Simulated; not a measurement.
Species: Cm70+. Configuration: [Ar] 3d8 (the NIST ground configuration).

Method: scalar-relativistic Kohn-Sham, PBEsol, spin-polarised, spherical densities, finite nucleus; open shells are filled with parallel spins first (spin-orbit coupling, left out, can overturn this in heavy ions); Fermi nuclear charge, rms radius 5.8153 fm; computed with a radial shooting solver on a logarithmic mesh with Libxc functionals.

Energy parts (hartree):
| part | energy |
|---|---|
| total | -26280.3152 |
| kinetic | 32259.7469 |
| electron-nucleus | -61667.9911 |
| Hartree | 3438.4858 |
| exchange-correlation | -310.5568 |

Orbitals (lengths in bohr, moments of r in powers of bohr; r(90%) holds 90 % of the orbital's charge):
| orbital | occ. | eigenvalue (hartree) | r(90%) |
|---|---|---|---|
| 1s up | 1 | -4913.119 | 0.0238 |
| 1s down | 1 | -4913.110 | 0.0238 |
| 2s up | 1 | -1079.809 | 0.0838 |
| 2s down | 1 | -1079.401 | 0.0838 |
| 2p up | 3 | -916.9398 | 0.0825 |
| 2p down | 3 | -916.5799 | 0.0825 |
| 3s up | 1 | -398.1193 | 0.198 |
| 3s down | 1 | -397.6045 | 0.198 |
| 3p up | 3 | -352.4227 | 0.207 |
| 3p down | 3 | -351.9287 | 0.207 |
| 3d up | 5 | -318.2301 | 0.192 |
| 3d down | 3 | -317.6183 | 0.192 |

The highest occupied level is 3d down at -8642.8 eV. Spin moment in Bohr magnetons: 2. The spin density at the nucleus is -182.6 e/bohr^3 (1s -30.8, 2s -409.9, 3s 258.0).

Run time: the calculation behind this needed 0.14 s on one thread (processor not recorded).
